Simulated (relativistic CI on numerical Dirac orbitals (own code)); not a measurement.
Level scheme of No38+

Calculated at this level of theory: Dirac-Coulomb-Breit CI, KLI orbitals optimised for each configuration, a model potential for QED, unscaled Slater integrals (own radial code, finite nucleus).

CI space (outside the closed core [Kr] 4d10): 4f¹⁴5s²5p², 4f¹⁴5s5p³, 4f¹⁴5s²5p5d, 4f¹⁴5p⁴, 4f¹⁴5s²5d², 4f¹⁴5s²5p5f, 4f¹⁴5s5p²5d, 4f¹⁴5s²5p5g, 4f¹⁴5s5p²5f, 4f¹⁴5s²5f², 4f¹⁴5p²5d², 4f¹²5s²5p⁴, 4f¹⁴5p³5d, 4f¹³5s²5p³, 4f¹⁴5s²5d5f, 4f¹⁴5s5p²5g. Levels of other configurations are missing.

```tsv
No.	Configuration	Term	J	E (Ry)	%	Next component (%)	Landé g
41	4f¹⁴5s5p²5d	⁵D	1	36.4130	52	21 ⁵F	1.141
42	4f¹⁴5s5p²5d	⁵F	2	36.4403	43	21 ³F	1.089
43	4f¹³5s²5p³	³D	1	36.5722	60	23 ⁵F	0.480
44	4f¹⁴5s5p²5d	⁵F	3	36.6252	41	34 ³F	1.137
45	4f¹³5s²5p³	³G	4	36.7244	25	23 ¹G	1.042
46	4f¹³5s²5p³	³F	2	36.8295	47	19 ⁵F	0.866
47	4f¹³5s²5p³	³F	3	36.9400	32	28 ³G	0.999
48	4f¹⁴5s5p²5d	³G	4	37.1558	27	26 ³F	1.170
49	4f¹⁴5s5p²5d	³F	2	37.5112	64	12 ³P	0.927
50	4f¹⁴5s5p²5d	³D	3	37.6532	32	19 ⁵P	1.302
51	4f¹⁴5s5p²5d	³P	1	37.7110	22	19 ⁵P	1.428
52	4f¹⁴5s5p²5d	³D	2	37.7415	31	22 ³P	1.390
53	4f¹⁴5s5p²5d	³D	1	37.8661	37	18 ⁵P	1.120
54	4f¹⁴5s5p³	³P°	2	37.9026	50	17 ⁵S°	1.452
55	4f¹⁴5s5p²5d	³G	3	37.9626	42	21 ³F	0.950
56	4f¹⁴5s5p²5d	⁵D	4	38.1373	48	34 ⁵F	1.392
57	4f¹⁴5s5p²5d	³D	1	38.4751	50	20 ³P	0.951
58	4f¹⁴5s5p²5d	³P	0	38.7329	76	14 ¹S	
59	4f¹⁴5s5p³	¹P°	1	38.7406	37	24 ³S°	1.190
60	4f¹⁴5s5p²5d	³G	5	38.7546	60	39 ⁵F	1.274
61	4f¹⁴5s5p²5d	³P	2	38.7600	27	26 ³F	1.150
62	4f¹⁴5s5p²5d	³P	2	38.8203	24	21 ³F	1.222
63	4f¹⁴5s5p²5d	³F	3	39.1482	43	15 ³D	1.248
64	4f¹⁴5s5p²5d	³D	3	39.4196	58	15 ³F	1.285
65	4f¹⁴5s5p²5d	³P	1	39.4203	40	31 ³D	1.146
66	4f¹⁴5s5p²5d	¹G	4	39.5111	47	34 ³F	1.139
67	4f¹⁴5s5p²5d	¹D	2	39.5361	36	20 ³D	1.116
68	4f¹⁴5s5p²5d	³D	3	39.8199	42	26 ³F	1.250
69	4f¹⁴5s5p²5d	³F	4	39.9391	57	30 ³G	1.183
70	4f¹⁴5s5p²5d	³D	1	39.9441	41	30 ¹P	0.899
71	4f¹⁴5s5p²5d	³P	0	40.3303	49	42 ¹S	
72	4f¹⁴5s5p²5d	³P	1	40.3319	30	29 ³S	1.370
73	4f¹⁴5s5p²5d	³D	2	40.4000	45	24 ¹D	1.165
74	4f¹⁴5s5p²5d	¹F	3	40.4689	44	29 ³F	1.067
75	4f¹⁴5s5p²5d	³P	2	40.6081	40	22 ³F	1.168
76	4f¹⁴5s5p²5f	³F°	3	41.4559	28	14 ⁵G°	1.068
77	4f¹⁴5s5p²5f	³F°	2	41.4748	43	35 ⁵G°	0.640
78	4f¹⁴5s²5d²	³F	2	41.8507	67	22 ¹D	0.789
79	4f¹⁴5s5p²5f	³F°	4	42.0342	37	19 ⁵D°	1.261
80	4f¹⁴5s5p²5f	³G°	3	42.2637	25	24 ³F°	1.014
81	4f¹⁴5s²5d²	³P	0	42.3081	64	29 ¹S	
82	4f¹⁴5s²5d²	³F	3	43.4944	91	2 4f¹⁴5s5p²5d ³D	1.086
83	4f¹⁴5s²5d²	¹G	4	43.6494	66	19 ³F	1.057
84	4f¹⁴5s²5d²	³P	2	43.7185	44	28 ¹D	1.166
85	4f¹⁴5s²5d²	³P	1	43.8317	93	2 4f¹⁴5s5p²5d ⁵P	1.507
```

Energies count from the lowest computed level; ° marks odd parity.

The mean weight of the leading LS term, summed over parents, in these 45 levels is 46 %, and that of the leading jj configuration (from the same eigenvectors) 92 %, so jj coupling describes them better and the LS labels are nominal.

At this charge energies of transitions that change n are usually good to better than 1 %, and those within a shell (Δn = 0) to a few per cent.

LS names give the leading component of a level, which can be under half, so a name can repeat, a term be missing and a line seem to break the LS rules.

Timing: the run behind this took 2.3 s (wall time) on one thread (processor not recorded).
